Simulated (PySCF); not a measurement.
Compound: InH2F.
Z-matrix (Å and degrees, PBE0-D3(BJ)/def2-SVP geometry), rows numbered from 1:
```
In
H   1  1.7145
H   1  1.7141  2  137.57
F   1  1.9700  2  111.03  3   179.93
```

The closed-shell ground state was solved at several levels (PySCF, density fitting, gas phase). Atoms past krypton carry effective core potentials; spin–orbit coupling is left out.

```csv
level,basis functions,total energy (Eh),HOMO (eV),LUMO (eV),gap (eV),dipole (D)
KT2/pcSseg-1 (def2-TZVP on In),77,-293.5913,-7.35,-2.61,4.74,2.75
B3LYP/def2-SVPD,71,-291.1772,-8.60,-2.23,6.37,3.21
```

Estimate the row for PBE0/pcSseg-1 (def2-TZVP on In), a basis of 77 functions; the other rows only guide the guess.

Total energy -291.0806 Eh, HOMO -8.70 eV, LUMO -1.83 eV, gap 6.87 eV, dipole 2.96 D.

Over all these levels, which gives the widest orbital gap and which the narrowest?

PBE0/pcSseg-1 (def2-TZVP on In) (global hybrid, 25 % exact exchange) has the widest, 6.87 eV, and KT2/pcSseg-1 (def2-TZVP on In) (GGA) the narrowest, 4.74 eV. The two share the basis. From the narrowest to the widest the HOMO moves by -1.35 eV and the LUMO by +0.78 eV.

How far do the dipole and the HOMO energy spread over the levels?

The dipole runs from 2.75 to 3.21 D (mean 2.97 D) and the HOMO from -8.70 to -7.35 eV.

Wall time of the runs with 4 atoms in the input: PBE0/pcSseg-1 In:def2-TZVP NMR shielding, 2.3 s; KT2/pcSseg-1 In:def2-TZVP NMR shielding, 3.3 s; TDDFT B3LYP/def2-SVPD, 15 s. They ran on one thread (processor not recorded). This isn't a like-for-like benchmark.
